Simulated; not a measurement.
CH4FGaInN (`N=[C]([InH2])[GaH][F]`). Charge 0, multiplicity 1. In: def2 effective core potential.

```xyz
9

N    -0.264    1.014   -0.755
C    -0.004   -0.001   -0.023
In    0.172    1.261    1.739
Ga    0.064   -1.815   -0.832
F    -0.282   -1.638   -2.561
H    -0.428    0.831   -1.751
H     1.706    1.991    1.987
H    -1.296    1.629    2.548
H     0.332   -3.272   -0.351
```

Question: What are the harmonic wavenumbers in cm⁻¹ at PBE0-D4/def2-TZVP (finite differences of forces, unscaled)? (Best estimate.)

Answer: the program gave: 46, 55, 100, 138, 189, 264, 333, 369, 486, 513, 559, 585, 649, 763, 863, 1265, 1596, 1830, 1834, 2003, 3354.

Question: Is this a minimum?

Answer: Yes, all 21 modes are real.

Question: Give the ideal-gas thermochemistry at 298.15 K and 1 bar (rigid rotor, harmonic oscillator; point group Cs, symmetry number 1).

Answer: Zero-point energy 106.4 kJ/mol; H(298) − E = 131.9 kJ/mol; entropy 406.5 J/(mol·K), of which translation 176.9, rotation 123.9, vibration 105.7; G(298) − E = 10.8 kJ/mol. Modes under 100 cm⁻¹ are hindered rotations or soft bends, so the harmonic entropy is rough.

Question: And at 400, 500, 600, 800 and 1000 K?

Answer: 
```tsv
T (K)	H − E (kJ/mol)	S (J/mol/K)	G − E (kJ/mol)
400	145.4	445.2	-32.7
500	159.9	477.4	-78.8
600	175.4	505.6	-128.0
800	208.6	553.3	-234.1
1000	243.9	592.7	-348.8
```

Wall-clock times of runs on this molecule (9 atoms): PBE0-D4/def2-TZVP vibrational analysis, 3.5 min; PBE0-D4/def2-TZVP relaxation, 3.9 min. They ran on 4 threads of Arm Neoverse V1. The hosts were shared, so the times are rough. The program was a development build.
